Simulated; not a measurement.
The numbers below are computed, except where a source is named.
Removal energies from the hassium ion Hs+, [Rn] 5f14 6d5 7s2, by Delta-SCF beside the eigenvalue of the level emptied. Code: a radial shooting solver on a logarithmic mesh with Libxc functionals. Model: scalar-relativistic Kohn-Sham, LDA (Slater exchange, Perdew-Wang correlation), spin-polarised, spherical densities, finite nucleus; Fermi nuclear charge, rms radius of each element as measured or else 0.836 A^(1/3) + 0.57 fm. Open shells are filled with parallel spins first.

removed from    final configuration  Delta-SCF (eV)  -eigenvalue (eV)
7s                [Rn] 5f14 6d5 7s1          18.384            14.706
6d                [Rn] 5f14 6d4 7s2          20.384            15.369
5f                [Rn] 5f13 6d5 7s2          61.202            52.531
6p            [Hg] 5f14 6p5 6d5 7s2          62.067            55.963

Time and hardware: 5 timed runs behind this took 0.44 to 0.45 s of wall time each (median 0.45 s), on one thread (processor not recorded).
